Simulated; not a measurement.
Species: Mc I. Configuration: [Rn] 5f14 6d10 7s2 7p3 (a chosen configuration; the ground configuration is not known). Calculated with a radial shooting solver on a logarithmic mesh with Libxc functionals: Dirac Kohn-Sham, B86b exchange with PBE correlation, spin-unpolarised, spherical densities, finite nucleus; open shells fill j = l - 1/2 first; Fermi nuclear charge, rms radius 6.1 fm (estimated from 0.836 A^(1/3) + 0.57 fm). Some entries of the table are withheld. Estimate them.

| orbital | occ. | eigenvalue (hartree) | r(max) (bohr) |
|---|---|---|---|
| 1s1/2 | 2 | -7566.876 | 0.004891 |
| 2s1/2 | 2 | -1558.173 | 0.03282 |
| 2p1/2 | 2 | -1523.548 | 0.02088 |
| 2p3/2 | 4 | -1058.659 | 0.03349 |
| 3s1/2 | 2 | -420.2034 | 0.09505 |
| 3p1/2 | 2 | -402.1520 | 0.08598 |
| 3p3/2 | 4 | -289.2255 | 0.1103 |
| 3d3/2 | 4 | -259.8983 | 0.08315 |
| 3d5/2 | 6 | -241.3080 | 0.08898 |
| 4s1/2 | 2 | -121.7204 | 0.2108 |
| 4p1/2 | 2 | -112.6210 | 0.2047 |
| 4p3/2 | 4 | -80.16295 | 0.2488 |
| 4d3/2 | 4 | -65.80817 | 0.2348 |
| 4d5/2 | 6 | -60.73050 | 0.2459 |
| 4f5/2 | 6 | -41.93469 | 0.2002 |
| 4f7/2 | 8 | -40.42766 | 0.2049 |
| 5s1/2 | 2 | -32.47780 | 0.4187 |
| 5p1/2 | 2 | -28.31383 | 0.4211 |
| 5p3/2 | 4 | -18.84689 | 0.5030 |
| 5d3/2 | 4 | -12.72965 | 0.5175 |
| 5d5/2 | 6 | -11.41607 | 0.5399 |
| 6s1/2 | 2 | -6.33319 | 0.8204 |
| 6p1/2 | 2 | (1) | 0.8553 |
| 5f5/2 | 6 | -4.13681 | 0.5727 |
| 5f7/2 | 8 | -3.84523 | 0.5846 |
| 6p3/2 | 4 | (2) | 1.045 |
| 6d3/2 | 4 | -0.82746 | 1.219 |
| 6d5/2 | 6 | -0.64810 | 1.290 |
| 7s1/2 | 2 | -0.61377 | (3) |
| 7p1/2 | 2 | -0.27086 | 2.109 |
| 7p3/2 | 1 | -0.09464 | 2.967 |

Answer. 
(1) 6p1/2 eigenvalue (hartree): -4.76581
(2) 6p3/2 eigenvalue (hartree): -2.65679
(3) 7s1/2 r(max) (bohr): 1.826

Run time: the calculation behind this needed 0.4 s on one thread (processor not recorded).
